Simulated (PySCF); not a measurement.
Isomers of C3H6F2Ge.

All values: PBE0/6-31G (PySCF) at PBE0-D3(BJ)/def2-SVP geometries, gas phase, one conformer each. The calculation is non-relativistic, for germanium too.

(1) Rank by the lowest IAO charge on any atom, lowest value first.
A. `[F:1][C@@H:2]1[CH2:3][C@H:4]([F:5])[GeH2:6]1` with F1–C2–C3–C4 -146°, C2–C3–C4–F5 146°, C3–C4–Ge6–C2 -18°, F1–C2–Ge6–C4 136°
B. `[CH2:1]=[C:2]([GeH3:3])[CH:4]([F:5])[F:6]` with C1–C2–C4–F5 -131°
C. `[CH2:1]=[C:2]([CH2:3][F:4])[GeH2:5][F:6]` with C1–C2–C3–F4 -142°, C1–C2–Ge5–F6 -123°

(2) Rank by the highest IAO charge on any atom, highest value first.
A. `[CH2:1]=[C:2]([GeH3:3])[CH:4]([F:5])[F:6]` with C1–C2–C4–F5 -131°
B. `[F:1][C@@H:2]1[CH2:3][C@H:4]([F:5])[GeH2:6]1` with F1–C2–C3–C4 -146°, C2–C3–C4–F5 146°, C3–C4–Ge6–C2 -18°, F1–C2–Ge6–C4 136°
C. `[F:1][C@@H:2]1[CH2:3][GeH2:4][C@H:5]1[F:6]` with F1–C2–C3–Ge4 -88°, C2–C3–Ge4–C5 -19°, C3–Ge4–C5–F6 -92°, F1–C2–C5–Ge4 90°
D. `[CH2:1]=[C:2]([CH2:3][F:4])[GeH2:5][F:6]` with C1–C2–C3–F4 -142°, C1–C2–Ge5–F6 -123°

(3) Rank by the lowest Hirshfeld charge on any atom, highest value first.
A. `[CH2:1]=[C:2]([GeH3:3])[CH:4]([F:5])[F:6]` with C1–C2–C4–F5 -131°
B. `[CH2:1]=[C:2]([CH2:3][F:4])[GeH2:5][F:6]` with C1–C2–C3–F4 -142°, C1–C2–Ge5–F6 -123°
C. `[F:1][C@@H:2]1[CH2:3][GeH2:4][C@H:5]1[F:6]` with F1–C2–C3–Ge4 -88°, C2–C3–Ge4–C5 -19°, C3–Ge4–C5–F6 -92°, F1–C2–C5–Ge4 90°
D. `[F:1][C@@H:2]1[CH2:3][C@H:4]([F:5])[GeH2:6]1` with F1–C2–C3–C4 -146°, C2–C3–C4–F5 146°, C3–C4–Ge6–C2 -18°, F1–C2–Ge6–C4 136°

Results:

(1) C (-0.516 e), A (-0.311 e), B (-0.283 e).

(2) D (+0.881 e), C (+0.547 e), B (+0.519 e), A (+0.412 e).

(3) A (-0.114 e), D (-0.129 e), C (-0.158 e), B (-0.279 e).

All values together:

```csv
SMILES,μ (D),HOMO (eV),LUMO (eV),lowest IAO charge (e),highest IAO charge (e),lowest Hirshfeld charge (e),highest Hirshfeld charge (e)
F[C@@H]1[CH2][GeH2][C@H]1F,0.97,-7.84,0.20,-0.523 (C),+0.547 (Ge),-0.158 (C),+0.302 (Ge)
C=[C]([GeH3])C(F)F,2.55,-8.30,-0.57,-0.283 (F),+0.412 (Ge),-0.114 (F),+0.281 (Ge)
C=[C](CF)[GeH2][F],3.62,-8.20,-0.75,-0.516 (F),+0.881 (Ge),-0.279 (F),+0.429 (Ge)
F[C@@H]1C[C@H](F)[GeH2]1,2.03,-7.63,0.04,-0.311 (C),+0.519 (Ge),-0.129 (F),+0.298 (Ge)
```

Conformers: `[F:1][C@@H:2]1[CH2:3][GeH2:4][C@H:5]1[F:6]` with F1–C2–C3–Ge4 -88°, C2–C3–Ge4–C5 -19°, C3–Ge4–C5–F6 -92°, F1–C2–C5–Ge4 90°; `[CH2:1]=[C:2]([GeH3:3])[CH:4]([F:5])[F:6]` with C1–C2–C4–F5 -131°; `[CH2:1]=[C:2]([CH2:3][F:4])[GeH2:5][F:6]` with C1–C2–C3–F4 -142°, C1–C2–Ge5–F6 -123°; `[F:1][C@@H:2]1[CH2:3][C@H:4]([F:5])[GeH2:6]1` with F1–C2–C3–C4 -146°, C2–C3–C4–F5 146°, C3–C4–Ge6–C2 -18°, F1–C2–Ge6–C4 136°.

Run times: 4 timed runs behind this (PBE0/6-31G NMR shielding; inputs of 12 atoms) took 8 to 9.2 s of wall time each, on one thread of Arm Neoverse V1 or Arm Neoverse V2. The hosts were shared with other jobs, which can slow a run.
